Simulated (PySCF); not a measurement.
CH3O, charge -1, singlet, geometry from GFN2-xTB (a state made from the parent by changing its charge), with bond 5-1 at 2.0 times its length; PySCF with PBE/def2-SVP.

PySCF was given this input:
```python
from pyscf import gto, scf, dft

mol = gto.M(
    atom='''
C    -0.513902    0.076268    0.022236
O     0.764491   -0.113457   -0.033078
H    -1.000216   -0.074947    1.060916
H    -0.878623    1.133456   -0.273663
H    -1.793465   -1.293178   -1.334317
''',
    basis='def2-svp',
    charge=-1,
    spin=0,
    verbose=4,
)

mf = dft.RKS(mol)
mf.xc = 'pbe'
mf.diis = False
mf.max_cycle = 100
mf.kernel()
mf.analyze()
```

The log (banner, timings and long lists left out):

```
PySCF version 2.14.0

[INPUT] verbose = 4
[INPUT] num. atoms = 5
[INPUT] num. electrons = 18
[INPUT] charge = -1
[INPUT] spin (= nelec alpha-beta = 2S) = 0
[INPUT] symmetry False subgroup None
[INPUT] Mole.unit = angstrom
[INPUT] Symbol           X                Y                Z      unit          X                Y                Z       unit  Magmom
[...]
nuclear repulsion = 32.6099683496836
number of shells = 21
number of NR pGTOs = 69
number of NR cGTOs = 43
basis = def2-svp
ecp = {}

******** <class 'pyscf.dft.rks.RKS'> ********
method = RKS
initial guess = minao
damping factor = 0
level_shift factor = 0
DIIS disabled
SCF conv_tol = 1e-09
SCF conv_tol_grad = None
SCF max_cycles = 100
direct_scf = True
direct_scf_tol = 1e-13
XC library pyscf.dft.libxc version 7.1.2
    S. Lehtola, C. Steigemann, M. J. T. Oliveira, and M. A. L. Marques,  SoftwareX 7, 1–5 (2018)
XC functionals = pbe
    J. P. Perdew, K. Burke, and M. Ernzerhof,  Phys. Rev. Lett. 77, 3865 (1996)
    J. P. Perdew, K. Burke, and M. Ernzerhof,  Phys. Rev. Lett. 78, 1396 (1997)
    J. P. Perdew, K. Burke, and M. Ernzerhof,  Phys. Rev. Lett. 77, 3865 (1996)
    J. P. Perdew, K. Burke, and M. Ernzerhof,  Phys. Rev. Lett. 78, 1396 (1997)
radial grids:
    Treutler-Ahlrichs [JCP 102, 346 (1995); DOI:10.1063/1.469408] (M4) radial grids

becke partition: Becke, JCP 88, 2547 (1988); DOI:10.1063/1.454033
pruning grids: <function nwchem_prune>
grids dens level: 3
symmetrized grids: False
atomic radii adjust function: <function treutler_atomic_radii_adjust>
small_rho_cutoff = 0
Set gradient conv threshold to 3.16228e-05
Initial guess from minao.
tot grids = 57624
init E= -114.683457360316
[...]
cycle= 1 E= -114.606285246556  delta_E= 0.0772  |g|= 0.922  |ddm|= 2.05
[...]
cycle= 2 E= -111.164786880082  delta_E= 3.44  |g|= 2.93  |ddm|= 18.1
[...]
cycle= 3 E= -104.128809160112  delta_E= 7.04  |g|= 5.19  |ddm|= 19.4
[...]
cycle= 4 E= -97.3915468853526  delta_E= 6.74  |g|=  4.5  |ddm|= 15.4
[...]
cycle= 5 E= -93.0311229601758  delta_E= 4.36  |g|= 4.54  |ddm|=   17
[...]
cycle= 6 E= -94.8486945864154  delta_E= -1.82  |g|= 5.38  |ddm|= 13.3
[...]
cycle= 7 E= -92.0598135181907  delta_E= 2.79  |g|= 4.75  |ddm|= 13.2
[...]
cycle= 8 E= -94.7742395869417  delta_E= -2.71  |g|= 5.41  |ddm|= 13.2
[...]
cycle= 9 E= -92.029470270497  delta_E= 2.74  |g|= 4.76  |ddm|= 13.2
[...]
cycle= 10 E= -94.7724075429378  delta_E= -2.74  |g|= 5.41  |ddm|= 13.2
[...]
cycle= 11 E= -92.0283543775863  delta_E= 2.74  |g|= 4.76  |ddm|= 13.2
[...]
cycle= 12 E= -94.7723346134553  delta_E= -2.74  |g|= 5.41  |ddm|= 13.2
[...]
cycle= 13 E= -92.028304372224  delta_E= 2.74  |g|= 4.76  |ddm|= 13.2
[...]
cycle= 14 E= -94.7723305540291  delta_E= -2.74  |g|= 5.41  |ddm|= 13.2
[...]
cycle= 15 E= -92.0283016148174  delta_E= 2.74  |g|= 4.76  |ddm|= 13.2
[...]
cycle= 16 E= -94.7723302795067  delta_E= -2.74  |g|= 5.41  |ddm|= 13.2
[...]
cycle= 17 E= -92.028301432818  delta_E= 2.74  |g|= 4.76  |ddm|= 13.2
[...]
cycle= 18 E= -94.7723302588368  delta_E= -2.74  |g|= 5.41  |ddm|= 13.2
[...]
cycle= 19 E= -92.028301419314  delta_E= 2.74  |g|= 4.76  |ddm|= 13.2
[...]
cycle= 20 E= -94.7723302571967  delta_E= -2.74  |g|= 5.41  |ddm|= 13.2
[...]
cycle= 21 E= -92.0283014182504  delta_E= 2.74  |g|= 4.76  |ddm|= 13.2
[...]
cycle= 22 E= -94.7723302570629  delta_E= -2.74  |g|= 5.41  |ddm|= 13.2
[...]
cycle= 23 E= -92.0283014181634  delta_E= 2.74  |g|= 4.76  |ddm|= 13.2
[...]
cycle= 24 E= -94.7723302570525  delta_E= -2.74  |g|= 5.41  |ddm|= 13.2
[...]
cycle= 25 E= -92.0283014181571  delta_E= 2.74  |g|= 4.76  |ddm|= 13.2
[...]
cycle= 26 E= -94.7723302570512  delta_E= -2.74  |g|= 5.41  |ddm|= 13.2
[...]
cycle= 27 E= -92.0283014181561  delta_E= 2.74  |g|= 4.76  |ddm|= 13.2
[...]
cycle= 28 E= -94.7723302570516  delta_E= -2.74  |g|= 5.41  |ddm|= 13.2
[...]
cycle= 29 E= -92.0283014181559  delta_E= 2.74  |g|= 4.76  |ddm|= 13.2
[...]
cycle= 30 E= -94.7723302570515  delta_E= -2.74  |g|= 5.41  |ddm|= 13.2
[...]
cycle= 31 E= -92.028301418156  delta_E= 2.74  |g|= 4.76  |ddm|= 13.2
[...]
cycle= 32 E= -94.7723302570517  delta_E= -2.74  |g|= 5.41  |ddm|= 13.2
[...]
cycle= 33 E= -92.0283014181561  delta_E= 2.74  |g|= 4.76  |ddm|= 13.2
[...]
cycle= 34 E= -94.7723302570514  delta_E= -2.74  |g|= 5.41  |ddm|= 13.2
[...]
cycle= 35 E= -92.0283014181559  delta_E= 2.74  |g|= 4.76  |ddm|= 13.2
[...]
cycle= 36 E= -94.7723302570514  delta_E= -2.74  |g|= 5.41  |ddm|= 13.2
[...]
cycle= 37 E= -92.028301418156  delta_E= 2.74  |g|= 4.76  |ddm|= 13.2
[...]
cycle= 38 E= -94.7723302570513  delta_E= -2.74  |g|= 5.41  |ddm|= 13.2
[...]
cycle= 39 E= -92.0283014181561  delta_E= 2.74  |g|= 4.76  |ddm|= 13.2
[...]
cycle= 40 E= -94.7723302570515  delta_E= -2.74  |g|= 5.41  |ddm|= 13.2
[...]
cycle= 41 E= -92.0283014181557  delta_E= 2.74  |g|= 4.76  |ddm|= 13.2
[...]
cycle= 42 E= -94.7723302570515  delta_E= -2.74  |g|= 5.41  |ddm|= 13.2
[...]
cycle= 43 E= -92.0283014181561  delta_E= 2.74  |g|= 4.76  |ddm|= 13.2
[...]
cycle= 44 E= -94.7723302570509  delta_E= -2.74  |g|= 5.41  |ddm|= 13.2
[...]
cycle= 45 E= -92.0283014181562  delta_E= 2.74  |g|= 4.76  |ddm|= 13.2
[...]
cycle= 46 E= -94.7723302570519  delta_E= -2.74  |g|= 5.41  |ddm|= 13.2
[...]
cycle= 47 E= -92.0283014181561  delta_E= 2.74  |g|= 4.76  |ddm|= 13.2
[...]
cycle= 48 E= -94.7723302570514  delta_E= -2.74  |g|= 5.41  |ddm|= 13.2
[...]
cycle= 49 E= -92.0283014181561  delta_E= 2.74  |g|= 4.76  |ddm|= 13.2
[...]
cycle= 50 E= -94.7723302570515  delta_E= -2.74  |g|= 5.41  |ddm|= 13.2
[...]
cycle= 51 E= -92.0283014181559  delta_E= 2.74  |g|= 4.76  |ddm|= 13.2
[...]
cycle= 52 E= -94.7723302570515  delta_E= -2.74  |g|= 5.41  |ddm|= 13.2
[...]
cycle= 53 E= -92.028301418156  delta_E= 2.74  |g|= 4.76  |ddm|= 13.2
[...]
cycle= 54 E= -94.7723302570513  delta_E= -2.74  |g|= 5.41  |ddm|= 13.2
[...]
cycle= 55 E= -92.028301418156  delta_E= 2.74  |g|= 4.76  |ddm|= 13.2
[...]
cycle= 56 E= -94.7723302570514  delta_E= -2.74  |g|= 5.41  |ddm|= 13.2
[...]
cycle= 57 E= -92.028301418156  delta_E= 2.74  |g|= 4.76  |ddm|= 13.2
[...]
cycle= 58 E= -94.7723302570515  delta_E= -2.74  |g|= 5.41  |ddm|= 13.2
[...]
cycle= 59 E= -92.0283014181558  delta_E= 2.74  |g|= 4.76  |ddm|= 13.2
[...]
cycle= 60 E= -94.7723302570513  delta_E= -2.74  |g|= 5.41  |ddm|= 13.2
[...]
cycle= 61 E= -92.0283014181559  delta_E= 2.74  |g|= 4.76  |ddm|= 13.2
[...]
cycle= 62 E= -94.7723302570513  delta_E= -2.74  |g|= 5.41  |ddm|= 13.2
[...]
cycle= 63 E= -92.028301418156  delta_E= 2.74  |g|= 4.76  |ddm|= 13.2
[...]
cycle= 64 E= -94.7723302570515  delta_E= -2.74  |g|= 5.41  |ddm|= 13.2
[...]
cycle= 65 E= -92.0283014181559  delta_E= 2.74  |g|= 4.76  |ddm|= 13.2
[...]
cycle= 66 E= -94.7723302570512  delta_E= -2.74  |g|= 5.41  |ddm|= 13.2
[...]
cycle= 67 E= -92.0283014181559  delta_E= 2.74  |g|= 4.76  |ddm|= 13.2
[...]
cycle= 68 E= -94.7723302570513  delta_E= -2.74  |g|= 5.41  |ddm|= 13.2
[...]
cycle= 69 E= -92.028301418156  delta_E= 2.74  |g|= 4.76  |ddm|= 13.2
[...]
cycle= 70 E= -94.7723302570517  delta_E= -2.74  |g|= 5.41  |ddm|= 13.2
[...]
cycle= 71 E= -92.0283014181558  delta_E= 2.74  |g|= 4.76  |ddm|= 13.2
[...]
cycle= 72 E= -94.772330257051  delta_E= -2.74  |g|= 5.41  |ddm|= 13.2
[...]
cycle= 73 E= -92.0283014181559  delta_E= 2.74  |g|= 4.76  |ddm|= 13.2
[...]
cycle= 74 E= -94.7723302570517  delta_E= -2.74  |g|= 5.41  |ddm|= 13.2
[...]
cycle= 75 E= -92.028301418156  delta_E= 2.74  |g|= 4.76  |ddm|= 13.2
[...]
cycle= 76 E= -94.7723302570515  delta_E= -2.74  |g|= 5.41  |ddm|= 13.2
[...]
cycle= 77 E= -92.0283014181562  delta_E= 2.74  |g|= 4.76  |ddm|= 13.2
[...]
cycle= 78 E= -94.7723302570511  delta_E= -2.74  |g|= 5.41  |ddm|= 13.2
[...]
cycle= 79 E= -92.028301418156  delta_E= 2.74  |g|= 4.76  |ddm|= 13.2
[...]
cycle= 80 E= -94.7723302570517  delta_E= -2.74  |g|= 5.41  |ddm|= 13.2
[...]
cycle= 81 E= -92.0283014181558  delta_E= 2.74  |g|= 4.76  |ddm|= 13.2
[...]
cycle= 82 E= -94.7723302570515  delta_E= -2.74  |g|= 5.41  |ddm|= 13.2
[...]
cycle= 83 E= -92.0283014181559  delta_E= 2.74  |g|= 4.76  |ddm|= 13.2
[...]
cycle= 84 E= -94.7723302570515  delta_E= -2.74  |g|= 5.41  |ddm|= 13.2
[...]
cycle= 85 E= -92.0283014181561  delta_E= 2.74  |g|= 4.76  |ddm|= 13.2
[...]
cycle= 86 E= -94.7723302570517  delta_E= -2.74  |g|= 5.41  |ddm|= 13.2
[...]
cycle= 87 E= -92.0283014181562  delta_E= 2.74  |g|= 4.76  |ddm|= 13.2
[...]
cycle= 88 E= -94.7723302570511  delta_E= -2.74  |g|= 5.41  |ddm|= 13.2
[...]
cycle= 89 E= -92.0283014181561  delta_E= 2.74  |g|= 4.76  |ddm|= 13.2
[...]
cycle= 90 E= -94.7723302570514  delta_E= -2.74  |g|= 5.41  |ddm|= 13.2
[...]
cycle= 91 E= -92.028301418156  delta_E= 2.74  |g|= 4.76  |ddm|= 13.2
[...]
cycle= 92 E= -94.7723302570516  delta_E= -2.74  |g|= 5.41  |ddm|= 13.2
[...]
cycle= 93 E= -92.028301418156  delta_E= 2.74  |g|= 4.76  |ddm|= 13.2
[...]
cycle= 94 E= -94.7723302570514  delta_E= -2.74  |g|= 5.41  |ddm|= 13.2
[...]
cycle= 95 E= -92.0283014181562  delta_E= 2.74  |g|= 4.76  |ddm|= 13.2
[...]
cycle= 96 E= -94.7723302570512  delta_E= -2.74  |g|= 5.41  |ddm|= 13.2
[...]
cycle= 97 E= -92.028301418156  delta_E= 2.74  |g|= 4.76  |ddm|= 13.2
[...]
cycle= 98 E= -94.7723302570514  delta_E= -2.74  |g|= 5.41  |ddm|= 13.2
[...]
cycle= 99 E= -92.028301418156  delta_E= 2.74  |g|= 4.76  |ddm|= 13.2
[...]
cycle= 100 E= -94.7723302570513  delta_E= -2.74  |g|= 5.41  |ddm|= 13.2
SCF not converged.
SCF energy = -94.7723302570513
**** SCF Summaries ****
Total Energy =                         -94.772330257051323
Nuclear Repulsion Energy =              32.609968349683569
One-electron Energy =                 -206.992040931525764
Two-electron Energy =                   79.609742324790872
Two-electron Coulomb Energy =           95.253012735290454
DFT Exchange-Correlation Energy =      -15.643270410499580
HOMO-LUMO gap [eV] =                     8.454676478117191
**** MO energy ****
[...]
 ** Mulliken pop on meta-lowdin orthogonal AOs  **
 ** Mulliken pop  **
 ** Mulliken atomic charges  **
charge of    0C =     -3.93910
charge of    1O =      5.84330
charge of    2H =     -0.99945
charge of    3H =     -0.99946
charge of    4H =     -0.90528

WARN: System has nonzero charge -1; the dipole moment is origin-dependent.
Location of origin: [0. 0. 0.]

Dipole moment(X, Y, Z, Debye): 57.59572, -6.27326, -0.43246
```

Convergence was not reached.
